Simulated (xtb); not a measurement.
ammonia borane (H₆BN), singlet, at a GFN2-xTB geometry.

Here is a job for xtb.
```
$ xtb mol.xyz --gfn 0 --alpb benzene --json

# file mol.xyz
8

B     -0.91491923     0.11210003    -0.01661920
N      0.73087909    -0.08955061     0.01327617
H     -1.31399349    -0.64168266    -0.84737361
H     -1.09154966     1.25500958    -0.29974635
H     -1.29004994    -0.16052617     1.07999077
H      0.93390981    -1.05286399     0.25124010
H      1.12008257     0.53455889     0.70957279
H      1.10004319     0.13185843    -0.90352092
```

Task: What does this run give for the HOMO-LUMO gap, partial charges in atom order, total energy?

Result: 
The HOMO-LUMO gap comes out as 7.36 eV and the partial charges in atom order comes out as B1 -0.16, N2 -1.25, H3 0.11, H4 0.11, H5 0.11, H6 0.36, H7 0.36, H8 0.36. The total energy comes out as -7.617888 Ha.
